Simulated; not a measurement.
Question: All-electron atom: the radon ion Rn3+ in [Hg] 6p3. Calculated with a radial shooting solver on a logarithmic mesh with Libxc functionals: scalar-relativistic Kohn-Sham, PW91, spin-polarised, spherical densities, point nucleus; open shells are filled with parallel spins first (spin-orbit coupling, left out, can overturn this in heavy ions). Some entries of the table are withheld. Estimate them.

orbital,occ.,eigenvalue (eV),<1/r> (bohr^-1)
1s up,1,-98692.04,109.5
1s down,1,-98691.96,109.5
2s up,1,-17997.15,25.75
2s down,1,-17997.11,25.75
2p up,3,-15258.91,22.18
2p down,3,-15258.85,22.18
3s up,1,-4437.581,9.526
3s down,1,-4437.531,9.526
3p up,3,-3663.696,8.506
3p down,3,-3663.640,8.506
3d up,5,-2923.983,7.949
3d down,5,-2923.931,7.949
4s up,1,-1081.878,4.127
4s down,1,-1081.793,4.127
4p up,3,-828.6093,3.680
4p down,3,-828.5200,3.680
4d up,5,-550.9252,3.318
4d down,5,-550.8257,3.318
4f up,7,-248.2752,2.951
4f down,7,-248.1660,2.952
5s up,1,-233.1315,1.793
5s down,1,-232.8936,1.793
5p up,3,(1),1.544
5p down,3,(2),1.545
5d up,5,-77.5547,1.224
5d down,5,-77.0402,1.231
6s up,1,-51.9664,(3)
6s down,1,-49.7140,(4)
6p up,3,-35.6964,0.5906
6p down,0,-33.1597,0.5893

Answer: 
(1) 5p up eigenvalue (eV): -159.1751
(2) 5p down eigenvalue (eV): -158.9274
(3) 6s up <1/r> (bohr^-1): 0.7266
(4) 6s down <1/r> (bohr^-1): 0.7366

Run time: the calculation behind this took 0.36 s on one thread (processor not recorded).
